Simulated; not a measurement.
A set of 12 reactions (group exchange), with CCSD(T)/CBS values in kJ/mol:

```
                                                                           reaction      ΔE
                                            `CCCC(C)CCC` + CH₄ → `CCCC(C)C` + `CCC`     7.5
                `BC[SiH2][NH][AlH2]` + `CC(C)CF` → `BC[SiH2]CF` + `CC(C)[NH][AlH2]`   121.0
                                      `BO[Si](C)(F)S` + CH₄ → `C[Si](C)(F)S` + `BO`   105.0
                                       `Cl/C=C(/Cl)Br` + CH₄ → `C/C(Cl)=C\Cl` + HBr   -40.7
               `N#C[SiH2][GaH2]` + `CO[SiH2]OC` → `CO[SiH](C#N)OC` + `[SiH3][GaH2]`    -1.4
                            `N=[CH][AlH][NH2]` + `BBC` → `CB[BH][AlH][NH2]` + `C=N`   -54.9
`[CH3][Mg][O][SiH3]` + `CN([SiH3])[SiH3]` → `[SiH3][O][Mg][N]([SiH3])[SiH3]` + `CC`  -145.3
                                   `[GeH3][GeH3]` + `BCO` → `B[CH](O)[GeH3]` + GeH₄    36.0
                `[CH3][GeH]([CH3])[Cl]` + `FBr` → `[CH3][Ge]([CH3])([F])[Cl]` + HBr  -324.1
                         `O[SiH](O)Br` + `C[SiH](O)F` → `O[SiH](O)C[SiH](O)F` + HBr    71.6
                              `C[Si]1([SeH])CO1` + `FI` → `F[Si]1([SeH])CO1` + `CI`  -239.3
             `Cl[CH2][AlH][SeH]` + `[SiH3][TeH]` → `ClC[SiH2][TeH]` + `[AlH2][SeH]`    -0.4
```

Calculated with an electronic-structure code (gas phase, PBE0-D4/def2-TZVP geometries, no zero-point term in ΔE). CBS: MP2 limit from def2 TZ/QZ plus the TZ coupled-cluster correction, frozen cores. This one scheme is used for every species. Double bonds are as drawn, so ΔE can hold a change between cis and trans. DFT in def2-TZVPP. B3LYP here is the variant with VWN-RPA as its local correlation; programs differ in this. def2 core potentials past Kr. For Br, Ga, Ge, I, Mg, Se, Te outer-core shells are correlated without core-valence functions, which leaves a few kJ/mol of doubt a bond. Scalar relativity is left out up to krypton. Each species was taken in one conformer, which may not be the lowest. Close contacts that the SMILES don't draw, and that count in the energies: H···B 1.32 Å in `CB[BH][AlH][NH2]`; O···B 1.68 Å in `BCO`.

(1) Give the mean, mean absolute and largest difference (level minus CCSD(T)/CBS, kJ/mol) for: PBE-D4, r2SCAN-D4, PBE0-D4, B3LYP-D4, ωB97X-V, r2SCAN, PBE0, HF/def2-TZVPP, MP2/def2-TZVPP, CCSD/def2-TZVPP, CCSD(T)/def2-TZVPP, MP2/def2-QZVPP, SCS-MP2/def2-QZVPP, MP2/CBS(def2). (Best estimate.)

The largest T1 diagnostic in the set is 0.014, for `N#C[SiH2][GaH2]` (customary mark 0.02).

CCSD(T)/CBS is a level of theory with its own doubt, and the functionals carry their triple-zeta basis error, so these figures describe this set and don't rank the functionals.

Answers

(1) Computed: 
```csv
level,mean,mean absolute,largest
PBE-D4,1.3,11.7,24.5
r2SCAN-D4,-0.7,2.8,-10.4
PBE0-D4,-0.3,5.3,-12.4
B3LYP-D4,4.1,6.9,19.0
ωB97X-V,3.0,5.1,16.5
r2SCAN,-0.5,3.1,-9.4
PBE0,0.1,5.9,9.6
HF/def2-TZVPP,4.7,17.9,87.4
MP2/def2-TZVPP,-2.5,5.2,-20.6
CCSD/def2-TZVPP,0.0,4.1,16.4
CCSD(T)/def2-TZVPP,-0.7,1.9,-6.9
MP2/def2-QZVPP,-1.8,5.0,-14.6
SCS-MP2/def2-QZVPP,1.1,4.0,11.2
MP2/CBS(def2),-1.8,5.3,-13.7
```

Wall times of runs on species here (2 to 26 atoms): PBE0-D4/def2-TZVPP single point (44 runs), 0.25 to 16 s each on 2 to 6 threads, plus one NVIDIA H100 GPU for 6 of the runs; B3LYP-D4/def2-TZVPP single point (44 runs), 0.4 to 23 s each on 2 to 6 threads, plus one NVIDIA H100 GPU for 6 of the runs; wB97X-V/def2-TZVPP single point (44 runs), 0.75 to 32 s each on 2 to 6 threads, plus one NVIDIA H100 GPU for 6 of the runs; CCSD(T)/def2-QZVPP single point (10 runs), 3.2 s to 4.8 min each on 2 to 4 threads, plus one NVIDIA H100 GPU for 2 of the runs; MP2/def2-QZVPP single point (34 runs), 3.5 to 67 s each on 2 to 6 threads, plus one NVIDIA H100 GPU for 7 of the runs; PBE0-D4/def2-TZVP vibrational analysis (32 runs), 1.7 s to 4.3 min each on 2 to 4 threads, plus one NVIDIA H100 GPU for one of the runs. They ran on various AMD EPYC, Arm Neoverse and Intel Xeon processors (where recorded). Some hosts and some GPUs were shared, and the program was a development build.
